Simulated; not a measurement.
Reactions of CHF2NSi, SMILES `FC1=N[SiH]1F`.

Calculated with an electronic-structure code (gas phase, PBE0-D4/def2-TZVP geometries, no zero-point term in ΔE). CCSD(T)/CBS adds triple-zeta CCSD(T) − MP2 to the extrapolated MP2 energy (def2 sets, frozen cores). This one scheme is used for every species, atoms too. DFT in def2-TZVPP. No spin–orbit coupling; open shells (•) take unrestricted orbitals. Spin–orbit coupling would lower the free atoms: a little for C, F, Si. Each species was taken in one conformer, which may not be the lowest.

```
                                    reaction  CCSD(T)/CBS(def2) (kcal/mol)
 `FC1=N[SiH]1F` + H₂S → `F[SiH]1N=C1S` + H–F                         -10.8
   `FC1=N[SiH]1F` + H₂ → `F[SiH]1C=N1` + H–F                             ?
 `FC1=N[SiH]1F` + NH₃ → `N[SiH]1N=C1F` + H–F                          14.0
  `FC1=N[SiH]1F` + H₂ → `FC1=N[SiH2]1` + H–F                          27.7
 `FC1=N[SiH]1F` + CH₄ → `C[SiH]1N=C1F` + H–F                          31.1
  `FC1=N[SiH]1F` → C• + 2 F• + H• + N• + Si•                             ?
`FC1=N[SiH]1F` + HCl → `FC1=N[SiH]1Cl` + H–F                           9.0
```

Problem. Fill in the missing values. (Estimate.)

Solution. The calculation gave: `FC1=N[SiH]1F` + H₂ → `F[SiH]1C=N1` + H–F: -16.4 kcal/mol; `FC1=N[SiH]1F` → C• + 2 F• + H• + N• + Si•: +574.0 kcal/mol.

Largest T1 diagnostic: 0.016, for `FC1=N[SiH2]1`.

Wall times of runs on species here (2 to 9 atoms): PBE0-D4/def2-TZVPP single point (13 runs), 0.05 to 4.3 s each; PBE0-D4/def2-TZVP vibrational analysis (13 runs), 0.15 s to 3.3 min each. They ran on 2 threads of various AMD EPYC, Arm Neoverse and Intel Xeon processors (where recorded). Some hosts were shared with other jobs. The program was a development build.
